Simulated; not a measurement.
Species: H$_{12}$SSi$_{5}$, SMILES `[SiH3][Si]([SiH3])([SiH3])[SiH2]S` (charge 0, multiplicity 1).

Question: Give a relaxed geometry from the program with PBE0-D3(BJ)/def2-SVP.

Answer: Several could match; the one computed here: the end point of this relaxation (other conformers can exist; outside a Z-matrix the atoms follow the SMILES, hydrogens last).
Bonded distances (Å): Si1–Si2 2.343, Si1–H7 1.496, Si1–H8 1.495, Si1–H9 1.494, Si2–Si3 2.341, Si2–Si4 2.343, Si2–Si5 2.337, Si3–H10 1.496, Si3–H11 1.496, Si3–H12 1.495, Si4–H13 1.496, Si4–H14 1.495, Si4–H15 1.494, Si5–S6 2.155, Si5–H16 1.496, Si5–H17 1.496, S6–H18 1.352. Angles (°): Si2–Si1–H7 109.9, Si2–Si1–H8 109.8, Si2–Si1–H9 110.0, H7–Si1–H8 108.9, H7–Si1–H9 109.0, H8–Si1–H9 109.3, Si1–Si2–Si3 110.6, Si1–Si2–Si4 109.9, Si1–Si2–Si5 107.9, Si3–Si2–Si4 110.6, Si3–Si2–Si5 109.9, Si4–Si2–Si5 107.9, Si2–Si3–H10 110.2, Si2–Si3–H11 110.2, Si2–Si3–H12 109.8, H10–Si3–H11 108.9, H10–Si3–H12 108.9, H11–Si3–H12 108.9, Si2–Si4–H13 109.9, Si2–Si4–H14 109.8, Si2–Si4–H15 110.0, H13–Si4–H14 108.9, H13–Si4–H15 109.0, H14–Si4–H15 109.3, Si2–Si5–S6 103.5, Si2–Si5–H16 111.3, Si2–Si5–H17 111.3, S6–Si5–H16 111.3, S6–Si5–H17 111.3, H16–Si5–H17 108.0, Si5–S6–H18 96.2.
